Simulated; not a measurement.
Results of a calculation; reference values are marked as such.
All-electron atom: neutral astatine in [Hg] 6p5. Level of theory: Dirac Kohn-Sham, revPBE, spin-unpolarised, spherical densities, point nucleus; open shells fill j = l - 1/2 first (a radial shooting solver on a logarithmic mesh with Libxc functionals).

Normalised radial functions P(r) = r R(r) (large component), r in bohr:

r	5d3/2	6s1/2
0.002728	0.0004	0.0767
0.003201	0.0005	0.0824
0.003727	0.0008	0.0874
0.004339	0.0011	0.0916
0.005051	0.0016	0.0946
0.00588	0.0022	0.0959
0.006845	0.0032	0.0950
0.007969	0.0047	0.0911
0.009352	0.0069	0.0831
0.01089	0.0099	0.0711
0.01267	0.0142	0.0542
0.01475	0.0202	0.0322
0.01718	0.0287	0.0051
0.02	0.0405	-0.0262
0.02328	0.0564	-0.0599
0.02732	0.0790	-0.0950
0.0318	0.1071	-0.1235
0.03702	0.1424	-0.1422
0.0431	0.1852	-0.1454
0.05018	0.2344	-0.1281
0.05841	0.2869	-0.0873
0.068	0.3372	-0.0245
0.0798	0.3781	0.0572
0.0929	0.3933	0.1345
0.1082	0.3719	0.1913
0.1259	0.3020	0.2062
0.1466	0.1779	0.1642
0.1706	0.0047	0.0649
0.1986	-0.1968	-0.0716
0.2331	-0.3996	-0.2109
0.2714	-0.5349	-0.2872
0.3159	-0.5686	-0.2679
0.3678	-0.4727	-0.1427
0.4282	-0.2479	0.0582
0.4985	0.0723	0.2697
0.5803	0.4292	0.4137
0.681	0.7687	0.4250
0.7928	0.9938	0.2815
0.9229	1.0877	0.0184
1.074	1.0501	-0.2951
1.251	0.9109	-0.5788
1.456	0.7167	-0.7701
1.695	0.5135	-0.8410
1.989	0.3266	-0.7934
2.316	0.1919	-0.6654
2.696	0.1012	-0.5001
3.139	0.0473	-0.3367
3.654	0.0193	-0.2021
4.254	0.0067	-0.1074
4.952	0.0020	-0.0501
5.811	0.0004	-0.0193
6.765	0.0001	-0.0066
7.876	0.0000	-0.0018
9.169	0.0000	-0.0004

5d3/2: eigenvalue -41.394 eV, 2 radial nodes at r = 0.171, 0.483 bohr, <r> = 1.10 bohr, 90 % of the charge inside 1.64 bohr. 6s1/2: eigenvalue -18.994 eV, 5 radial nodes at r = 0.0176, 0.0715, 0.184, 0.411, 0.931 bohr, <r> = 1.96 bohr, 90 % of the charge inside 2.85 bohr.

Cost: the calculation behind this needed 0.26 s of wall time on one thread (processor not recorded).
